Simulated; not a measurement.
`B[SiH](N)F` and `N[SiH](F)[O][SbH2]` differ in one atom or group.

PBE0-D4/def2-TZVP geometries, multiplicity 1. Each molecule was computed in one conformer, which needn't be the lowest.

Elements past krypton have def2 core potentials.

```tsv
property	`B[SiH](N)F`
zero-point energy (PBE0-D4/def2-TZVP) / kJ/mol	152.6
size of the dipole moment (PBE/def2-TZVPP) / D	2.02
HOMO energy (ωB97M-V/def2-TZVPP) / eV	-10.24
LUMO energy (ωB97M-V/def2-TZVPP) / eV	-0.41
HOMO energy (B3LYP/def2-TZVPP) / eV	-7.72
size of the dipole moment (B3LYP/def2-TZVPP) / D	1.96
```

(1) Give the same properties after the change, and the shifts. (Estimate.)

Answers

(1) The calculation gave: 
```tsv
property	`N[SiH](F)[O][SbH2]`	shift
zero-point energy (PBE0-D4/def2-TZVP) / kJ/mol	148.7	-3.9
size of the dipole moment (PBE/def2-TZVPP) / D	2.46	0.44
HOMO energy (ωB97M-V/def2-TZVPP) / eV	-9.58	0.66
LUMO energy (ωB97M-V/def2-TZVPP) / eV	0.52	0.93
HOMO energy (B3LYP/def2-TZVPP) / eV	-7.28	0.44
size of the dipole moment (B3LYP/def2-TZVPP) / D	2.53	0.57
```

With PBE0 the HOMO rises by 0.51 eV and the LUMO rises by 1.18 eV, so the gap widens by about 0.67 eV. PBE moves the HOMO by 0.29 eV and ωB97M-V by 0.66 eV. The zero-point energy changes by -3.9 kJ/mol with +3 modes. Dipoles are sizes alone; their direction can turn.

B3LYP here is the variant with VWN-RPA as its local correlation; programs differ in this.

Wall times of runs on species here (9 to 10 atoms): PBE0-D4/def2-TZVPP single point (2 runs), 2.4 to 3.9 s each; B97M-V/def2-TZVPP single point (2 runs), 6.5 to 11 s each; PBE0-D4/def2-TZVP relaxation (2 runs), 39 to 73 s each; PBE0-D4/def2-TZVP vibrational analysis (2 runs), 87 s to 3.2 min each. They ran on 2 to 4 threads of Arm Neoverse V1 or Intel Xeon Platinum 8488C. The hosts were shared, and the program was a development build.
